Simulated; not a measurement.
Question: Charge is removed step by step from the 2p down level of F, starting from [He] 2s2 2p(up 3, down 2). Code: a radial shooting solver on a logarithmic mesh with Libxc functionals. Model: non-relativistic Kohn-Sham, TPSS, spin-polarised, spherical densities, point nucleus; meta-GGA in the generalised Kohn-Sham scheme. At the starting occupation the eigenvalue is -10.242 eV. Estimate the energy to remove one whole electron from this level, the eigenvalue at the end, and how far E(n) bends from a straight line.

Answer: Delta-SCF 17.791 eV; final eigenvalue -25.824 eV; the deviation from the straight line is -1.951 eV at 0.5 electron removed, the largest on the grid computed. Slater's transition state (half an electron removed) gives 17.670 eV. Integrating minus the eigenvalue over the occupation (Janak's theorem) gives 17.791 eV. The mean slope of the eigenvalue, de/dn, is 15.6 eV per electron. Ionisation energy of F in the NIST Atomic Spectra Database: 17.423 eV (measured).

Timing: 5 timed runs behind this needed 0.17 to 0.19 s of wall time each (median 0.19 s), on one thread (processor not recorded).
